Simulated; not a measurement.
Gas-phase reaction in SMILES: C[Si-](C)O[SiH3] → C[SiH](C)O[SiH2-]
Geometries: B3LYP-D3(BJ)/def2-TZVP minima from the program, one conformer each, not searched for the lowest. Frequencies are from the program.

Wanted: isomerisation energy (enthalpy at 298 K, with B3LYP-D3(BJ) rigid-rotor harmonic-oscillator terms), in kcal/mol. Cores are frozen in the correlated levels unless marked. Spin-orbit coupling is left out. Non-relativistic. Anions need diffuse functions: aug- sets have them; def2-D sets add few; the other sets have none. CBS marks a two-point X^-3 extrapolation of the correlation energy; Hartree-Fock from the larger set. The bracket is a focal-point correction in the basis named.

```
level                                                                             program  isomerisation energy (kcal/mol)  minus last row
-------------------------------------------------------------------------  --------------  -------------------------------  --------------
PBE0-D3(BJ)/def2-TZVPD                                                    unnamed + dftd3                             -7.9            -0.9
PBE0/def2-TZVPD                                                                   unnamed                             -8.1            -1.1
r2SCAN0-D4/def2-TZVPD                                                     unnamed + dftd4                             -8.3            -1.3
RPA@PBE/cc-pV(T+d)Z                                                               unnamed                             -6.5             0.5
MP2/STO-3G                                                                        unnamed                              2.4             9.4
SCS-MP2/cc-pwCVTZ                                                                 unnamed                             -6.3             0.7
CCSD/STO-3G                                                                       unnamed                              2.5             9.5
CCSD/6-31G*                                                                       unnamed                             -7.6            -0.6
CCSD(T)/STO-3G                                                                    unnamed                              2.6             9.6
RI-MP2/CBS(aug-cc-pV(T+d)Z,aug-cc-pV(Q+d)Z)+[CCSD(T)-MP2]/aug-cc-pV(T+d)Z         unnamed                             -7.0             0.0
```
